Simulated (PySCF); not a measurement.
C2H4N2Si2.
SMILES: `N#C[SiH2][SiH2]C#N`

Torsions of this conformer, `[N:1]#[C:2][SiH2:3][SiH2:4][C:5]#[N:6]`: C2–Si3–Si4–C5 -65°.

The closed-shell ground state was solved at several levels (PySCF, density fitting, gas phase, non-relativistic). The structure is a single PBE0-D3(BJ)/def2-SVP conformer in the gas phase; no vibrational or solvent corrections.

| level | basis functions | total energy (Eh) | HOMO (eV) | LUMO (eV) | gap (eV) | dipole (D) |
| --- | --- | --- | --- | --- | --- | --- |
| PBE0/def2-SVPD | 160 | -766.2962 | -9.26 | -1.40 | 7.86 | 5.50 |
| PBE0/pcSseg-1 | 136 | -766.5724 | -9.27 | -1.33 | 7.94 | 5.49 |

Estimate the row for B3LYP/pcSseg-2, a basis of 286 functions; the other rows only guide the guess.

Total energy -767.2334 Eh, HOMO -9.04 eV, LUMO -1.60 eV, gap 7.44 eV, dipole 5.54 D.

Over all these levels, which gives the widest orbital gap and which the narrowest?

PBE0/pcSseg-1 (global hybrid, 25 % exact exchange) has the widest, 7.94 eV, and B3LYP/pcSseg-2 (global hybrid, 20 % exact exchange) the narrowest, 7.44 eV. Functional and basis both differ between the two, so the spread mixes both effects.

How far do the dipole and the HOMO energy spread over the levels?

The dipole runs from 5.49 to 5.54 D (mean 5.51 D) and the HOMO from -9.27 to -9.04 eV.

Wall-clock times with 10 atoms in the input: PBE0/pcSseg-1 NMR shielding, 19 s; B3LYP/pcSseg-2 NMR shielding, 51 s; TDDFT PBE0/def2-SVPD, 3.2 min. They ran on one thread (processor not recorded). Each time covers all that its run computed.
